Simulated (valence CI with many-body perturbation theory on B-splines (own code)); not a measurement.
# Which ion has this spectrum?

A relativistic CI+MBPT calculation for an atom or ion with 82 electrons gives these levels (cm⁻¹):

```csv
J,Parity,E,g
4,odd,0.0,0.67
5,odd,11328,0.94
4,even,11727,0.84
2,even,25768,0.78
1,odd,26709,0.36
2,odd,31485,1.16
4,even,35503,0.74
2,odd,41108,0.54
3,odd,47812,1.05
6,odd,49337,1.07
5,odd,52666,0.95
2,even,54425,0.86
5,even,61435,1.03
0,even,61990,
```

The energies are calculated, and their last digits are not significant.

Which is it?
A. Ds28+
B. Hs26+
C. Bh25+
D. Sg24+

B. Hs26+, ground level (5f5/2^3 6s) J=4.

The run behind this needed 6.8 min of wall time on one thread of Intel Xeon at 2.3 GHz. The host was shared with other jobs, which can slow a run.
